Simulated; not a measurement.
All-electron atom: No+ in [Rn] 5f14 6d1 (not the ground configuration).

Calculated with a radial shooting solver on a logarithmic mesh with Libxc functionals: Dirac Kohn-Sham, BLYP, spin-unpolarised, spherical densities, finite nucleus; open shells are shared between the two j in proportion to 2j + 1; Fermi nuclear charge, rms radius 5.9 fm (estimated from 0.836 A^(1/3) + 0.57 fm).

Energy parts (Ry):
part                        energy
total                  -73521.6185
kinetic                 96026.7934
electron-nucleus      -195363.5976
Hartree                 26984.5076
exchange-correlation    -1169.3220

Orbitals (lengths in bohr, moments of r in powers of bohr):
orbital  occ.  eigenvalue (Ry)      <r>
1s1/2       2        -10986.95  0.01162
2s1/2       2        -2137.640  0.04784
2p1/2       2        -2072.612  0.03804
2p3/2       4        -1595.790  0.04973
3s1/2       2        -556.7407   0.1253
3p1/2       2        -526.0826   0.1168
3p3/2       4        -413.2954   0.1377
3d3/2       4        -365.0770   0.1180
3d5/2       6        -343.7542   0.1240
4s1/2       2        -150.0174   0.2700
4p1/2       2        -135.5802   0.2666
4p3/2       4        -104.6918   0.3060
4d3/2       4        -81.94430   0.2991
4d5/2       6        -76.52709   0.3103
4f5/2       6        -46.54613   0.2921
4f7/2       8        -45.02348   0.2974
5s1/2       2        -34.94342   0.5462
5p1/2       2        -28.88314   0.5610
5p3/2       4        -20.73927   0.6437
5d3/2       4        -11.88113   0.7006
5d5/2       6        -10.68659   0.7287
6s1/2       2         -5.09704    1.210
6p1/2       2         -3.28783    1.350
6p3/2       4         -2.08051    1.656
5f5/2       6         -0.95908    1.039
5f7/2       8         -0.78761    1.086
6d3/2     0.4         -0.44533    3.027
6d5/2     0.6         -0.40420    3.288

The highest occupied level is 6d5/2 at -5.499 eV. The density falls to 0.001 e/bohr^3 at r = 4.12 bohr. Summed over all electrons, <r^2> = 64.77 bohr^2, which gives a Langevin (diamagnetic) susceptibility term of -51.3 x 10^-6 cm^3/mol.

Time and hardware: the calculation behind this needed 0.3 s of wall time on one thread of Arm Neoverse N1. The host was shared with other jobs, which can slow a run.
